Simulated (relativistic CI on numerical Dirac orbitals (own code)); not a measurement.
Line list: Forbidden lines, Hs¹⁵⁺

These numbers are calculated, not measured: Dirac-Coulomb-Breit CI, orbitals from a KLI potential per configuration, model QED, unscaled Slater integrals (own radial code, finite nucleus).

CI space (outside the closed core [Xe] 4f14 5d10 6p6): 5f⁷6s², 5f⁹, 5f⁸6s, 5f⁶6s²7s, 5f⁵6s²7s², 5f⁷7s². Levels of other configurations are missing.

```
λ vac (Å)               Lower                Upper  Type   A (s⁻¹)  E lower (cm⁻¹)  E upper (cm⁻¹)
   1160.5   5f⁷6s² ⁸S°7/2 [1]   5f⁷6s² ⁶P°5/2 [20]    M1  6.67e+02             0.0         86170.0
   1423.9   5f⁷6s² ⁸S°7/2 [1]   5f⁷6s² ⁴D°7/2 [12]    M1  6.90e+02             0.0         70227.4
   1699.0   5f⁷6s² ⁸S°7/2 [2]   5f⁷6s² ⁶P°5/2 [20]    M1  1.13e+03         27310.3         86170.0
   1853.2   5f⁷6s² ⁸S°7/2 [2]   5f⁷6s² ⁶D°9/2 [15]    M1  2.64e+02         27310.3         81271.2
   2031.9   5f⁷6s² ⁸S°7/2 [1]    5f⁷6s² ⁴H°9/2 [4]    M1  5.49e+02             0.0         49215.1
   2134.2   5f⁷6s² ⁸S°7/2 [1]    5f⁷6s² ⁶D°5/2 [3]    M1  2.15e+03             0.0         46856.7
   2139.9   5f⁷6s² ⁸S°7/2 [2]   5f⁷6s² ⁶D°5/2 [13]    M1  5.84e+02         27310.3         74042.1
   2248.2   5f⁷6s² ⁶D°5/2 [3]   5f⁷6s² ⁶D°3/2 [24]    M1  1.51e+03         46856.7         91336.7
   2330.1   5f⁷6s² ⁸S°7/2 [2]   5f⁷6s² ⁴D°7/2 [12]    M1  1.05e+03         27310.3         70227.4
   2543.7   5f⁷6s² ⁶D°5/2 [3]   5f⁷6s² ⁶P°5/2 [20]    M1  8.48e+02         46856.7         86170.0
   2564.7   5f⁷6s² ⁴H°9/2 [4]  5f⁷6s² ⁶I°11/2 [21]    M1  6.19e+02         49215.1         88206.1
   2769.0   5f⁷6s² ⁶I°7/2 [5]   5f⁷6s² ⁴G°7/2 [22]    M1  7.37e+02         53437.9         89552.2
   3119.5   5f⁷6s² ⁴H°9/2 [4]   5f⁷6s² ⁶D°9/2 [15]    M1  4.38e+02         49215.1         81271.2
   3141.4  5f⁷6s² ⁶I°11/2 [8]  5f⁷6s² ⁶I°13/2 [25]    M1  3.71e+02         59947.7         91780.7
   3318.7   5f⁷6s² ⁶I°7/2 [5]   5f⁷6s² ⁴G°7/2 [18]    M1  1.02e+03         53437.9         83570.3
   3331.5  5f⁷6s² ⁴K°17/2 [6]  5f⁷6s² ⁶I°17/2 [19]    M1  9.31e+02         55955.0         85971.7
   3661.6   5f⁷6s² ⁸S°7/2 [1]    5f⁷6s² ⁸S°7/2 [2]    M1  8.85e+02             0.0         27310.3
   3678.4   5f⁷6s² ⁶D°5/2 [3]   5f⁷6s² ⁶D°5/2 [13]    M1  4.32e+02         46856.7         74042.1
   3827.4   5f⁷6s² ⁸S°7/2 [2]    5f⁷6s² ⁶I°7/2 [5]    M1  1.07e+03         27310.3         53437.9
   4565.2   5f⁷6s² ⁸S°7/2 [2]    5f⁷6s² ⁴H°9/2 [4]    M1  2.45e+02         27310.3         49215.1
```

Terms are leading LS components. Brackets give the number of a level in order of energy, since labels repeat. The list gives strong lines, with weight on those to low levels, among the lowest 200 of 2202 levels, so that lines to higher ones, which can be the strongest, are missing. Levels whose partners in the same complex of configurations lie outside the list can be far off, and so can their lines. Rates are taken at the computed energies, electric ones in the length gauge.

At this charge energies of transitions that change n are usually good to better than 1 %, and those within a shell (Δn = 0) to a few per cent. Terms inside the open d or f shell come out 10 to 20 % too wide with unscaled integrals. Levels and lines within the n = 5 or 6 shells can be off by up to 10 % or somewhat more, and those that change n by about 2 %, since core polarisation is missing.

LS names give the leading component of a level, which can be under half, so a name can repeat, a term be missing and a line seem to break the LS rules.

Run time: the calculation behind this needed 1.3 s of wall time on one thread (processor not recorded).
